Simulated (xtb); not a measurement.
xtb input (GFN2-xTB):

```bash
xtb mol.xyz --gfn 2 --sp --chrg -1 --uhf 3
```
mol.xyz:
```
1

Ru     0.00000000     0.00000000     0.00000000
```

From its output:

```
[ERROR] Program stopped due to fatal error
-3- Single point calculation terminated
-2- xtb_calculator_singlepoint: Electronic structure method terminated
-1- scf: Self consistent charge iterator did not converge
########################################################################
```

Convergence was not reached.
